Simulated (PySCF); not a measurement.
**Diatomics of Sr with the halogens**

r²SCAN with double-zeta basis sets in PySCF, for the lowest determinant that a PBE0 search found; no spin–orbit coupling. De refers to high-spin ground-configuration atoms. A positive dipole means M(−)Sr(+).

```json
{"M": "F", "basis": "def2-SVP", "state (unpaired electrons)": "doublet (σ ↑)", "Re (Å)": "2.094", "ωe (cm⁻¹)": "532", "De (eV)": "5.77", "μ (D)": "3.33"}
{"M": "Cl", "basis": "def2-SVP", "state (unpaired electrons)": "doublet (σ ↑)", "Re (Å)": "2.598", "ωe (cm⁻¹)": "314", "De (eV)": "4.69", "μ (D)": "4.65"}
{"M": "Br", "basis": "def2-SVP", "state (unpaired electrons)": "doublet (σ ↑)", "Re (Å)": "2.767", "ωe (cm⁻¹)": "219", "De (eV)": "4.17", "μ (D)": "4.95"}
{"M": "I", "basis": "def2-SVP", "state (unpaired electrons)": "doublet (σ ↑)", "Re (Å)": "3.001", "ωe (cm⁻¹)": "172", "De (eV)": "3.50", "μ (D)": "5.39"}
{"M": "At", "basis": "def2-SVP", "state (unpaired electrons)": "doublet (σ ↑)", "Re (Å)": "3.091", "ωe (cm⁻¹)": "151", "De (eV)": "3.19", "μ (D)": "5.28"}
```

Q: By what factor does the well depth vary along the series?

A: At r²SCAN it runs from 3.19 eV (SrAt) to 5.77 eV (SrF), a factor of 1.81.

Down a group the atoms grow and get heavier, so bonds lengthen and wavenumbers fall; this series shows no clear exception.

These are scalar-relativistic numbers at best; spin–orbit coupling would shift them, the dissociation energy most. States were picked by a PBE0 search and need not be the measured ground states.
